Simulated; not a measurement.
The numbers below are computed, except where a source is named.
Correlation energies from several functionals, in hartree. Species: C3+ [He] 2s1; Si3+ [Ne] 3s1; Zn2+ [Ar] 3d10. Level of theory: non-relativistic Kohn-Sham, LDA (Slater exchange, Perdew-Wang correlation), spin-polarised, spherical densities, point nucleus (a radial shooting solver on a logarithmic mesh with Libxc functionals). Every spin shell is full or empty, so the densities are truly spherical. Functionals are evaluated on that one density, not self-consistently.

| functional | C3+ | Si3+ | Zn2+ |
|---|---|---|---|
| PW92 | -0.20279 | -0.90792 | -2.5723 |
| VWN5 | -0.20379 | -0.91260 | -2.5847 |
| PZ | -0.20197 | -0.90487 | -2.5679 |
| P86 | -0.061154 | -0.45218 | -1.5365 |
| OP (B88) | -0.075863 | -0.44268 | -1.3342 |
| TPSS | -0.054445 | -0.40134 | -1.3613 |
| revTPSS | -0.057087 | -0.41085 | -1.3812 |
| SCAN | -0.054703 | -0.39853 | -1.3648 |
| Tao-Mo | -0.039133 | -0.36216 | -1.2959 |

Run times: 3 timed runs behind this took 0.14 to 0.24 s of wall time each, on one thread (processor not recorded).
